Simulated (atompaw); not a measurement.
## Plane-wave convergence, PAW (atompaw) potential for strontium (Sr)

atompaw 4.2.0.5 input, output lines left out:

```
Sr 38
GGA-PBESOL scalarrelativistic loggrid 1500 logderivrange -2 5 176
5 5 4 0 0 0
5 0 1.5
5 1 0
4 2 0
0 0 0
c
c
c
c
v
c
c
c
v
c
v
2
3.00 2.85 2.60 2.85
y
1.3
n
y
0.85
n
y
2.3
n
bloechl besselshape
3 0 troulliermartins
```

The pseudo-atom Hamiltonian at the reference potential is diagonalised in spherical Bessel functions j_l(qr) that vanish at 20 bohr, with q² up to the cutoff. All-electron valence levels (Ry): 5s -0.4318, 5p -0.2399, 4d -0.2868.

Problem. How do the lowest levels (Ry) of each channel move with the cutoff, and are there ghosts?

Solution.

```csv
cutoff (Ry),s #1,s #2,p #1,p #2,d #1,d #2,f #1,f #2,Σ f·Δε (mRy)
8,-1.5737,-0.4313,-0.2422,-0.0839,-0.2179,-0.0296,0.0131,0.1108,0.8
10,-1.9660,-0.4316,-0.4981,-0.2389,-0.2435,-0.0347,0.0131,0.1107,0.3
12,-2.1496,-0.4316,-0.9576,-0.2397,-0.2636,-0.0382,0.0131,0.1106,0.3
400,-2.2178,-0.4318,-1.6173,-0.2399,-0.2868,-0.0419,0.0130,0.1106,0.0
```

Result: ghost states, extra bound levels that the all-electron valence spectrum of the same l lacks: s at -30.2 eV, p at -22.0 eV (a true bound ghost makes a file unfit for plane-wave use); 10 mRy is reached at 6 Ry and 1 mRy at 8 Ry.

The cutoffs count occupied waves only; the empty 4d level needs 18 Ry at the loose tolerance.

The atompaw run behind this took 6.3 s of wall time on one thread (processor not recorded).
